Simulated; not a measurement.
Reactions of C2H3BrInN (`[Br][InH][CH]1C=N1`).

Gas-phase electronic energies from the program, PBE0-D4/def2-TZVP geometries. CCSD(T)/CBS is the MP2 limit (def2-TZVPP, def2-QZVPP) plus CCSD(T) − MP2 in def2-TZVPP, frozen cores. This one scheme is used for every species, atoms too. For atomizations the MP2-based limit and the directly extrapolated one differ by several kJ/mol either way, and by 10 to 25 for some Ge, Se and Sn compounds, so smaller differences from it don't rank the levels. Functionals use def2-TZVPP. No spin–orbit coupling; open shells (•) take unrestricted orbitals. Spin–orbit coupling would lower the free atoms: a little for C; clearly for Br; strongly for In. Elements past krypton have def2 core potentials. Bonds to Br, In are less sure, by a few kJ/mol each and by 10 to 20 or more in all where they break to atoms, as the def2 sets lack core-valence functions. Scalar relativity is left out up to krypton. Each species was taken in one conformer, which may not be the lowest.

| reaction | HF/CBS(def2) (kcal/mol) | PBE-D4 (kcal/mol) | B2PLYP (kcal/mol) | ωB97X-V (kcal/mol) |
| --- | --- | --- | --- | --- |
| `[Br][InH][CH]1C=N1` + NH₃ → `[NH2][InH][Br]` + `C1=NC1` | -12.1 | -7.0 | -9.0 | -9.3 |
| `[Br][InH][CH]1C=N1` + HBr → `[Br][InH][Br]` + `C1=NC1` | -45.6 | -35.3 | -37.8 | -37.9 |
| `[Br][InH][CH]1C=N1` + H₂O → `[OH][InH][Br]` + `C1=NC1` | -15.8 | -10.7 | -12.8 | -12.7 |
| `[Br][InH][CH]1C=N1` + CH₃NH₂ → `CNC1C=N1` + `[Br][InH2]` | -1.2 | 1.8 | 2.5 | 0.7 |
| `[Br][InH][CH]1C=N1` + `OF` → `[OH][InH][Br]` + `FC1C=N1` | -110.9 | -93.0 | -99.7 | -98.9 |
| `[Br][InH][CH]1C=N1` + SiH₄ → `[Br][InH2]` + `[SiH3]C1C=N1` | -4.8 | -2.0 | -1.9 | -2.9 |
| `[Br][InH][CH]1C=N1` + `CO[SiH3]` → `[SiH3][O][InH][Br]` + `CC1C=N1` | -35.3 | -30.5 | -32.7 | -32.8 |
| `[Br][InH][CH]1C=N1` + `CNCO` → `O[CH2][InH][Br]` + `CNC1C=N1` | 3.7 | -1.5 | 0.8 | 1.1 |
| `[Br][InH][CH]1C=N1` → Br• + 2 C• + 3 H• + In• + N• | 419.4 | 667.3 | 630.6 | 645.8 |
| `[Br][InH][CH]1C=N1` + `O[SiH3]` → `[SiH3][O][InH][Br]` + `C1=NC1` | -21.9 | -14.9 | -17.4 | -17.8 |

Give the CCSD(T)/CBS values in the same order. (Estimate.)

The calculation gave: -8.2, -36.9, -10.9, 4.1, -99.6, -1.0, -33.8, 1.4, 642.5, -17.3 kcal/mol.

Largest T1 diagnostic: 0.015, for In•.

Wall-clock times of runs on species here (2 to 11 atoms): PBE-D4/def2-TZVPP single point (21 runs), 0.25 to 3.2 s each; PBE0-D4/def2-TZVPP single point (21 runs), 0.2 to 4 s each; CCSD(T)/def2-QZVPP single point (6 runs), 1.4 to 22 s each; PBE0-D4/def2-TZVP relaxation (21 runs), 0.8 s to 2 min each; CCSD(T)/def2-TZVPP single point (21 runs), 0.3 s to 3.9 min each; PBE0-D4/def2-TZVP vibrational analysis (20 runs), 0.8 s to 2.6 min each. They ran on 2 to 4 threads of various AMD EPYC, Arm Neoverse and Intel Xeon processors (where recorded). Some hosts were shared, and the program was a development build.
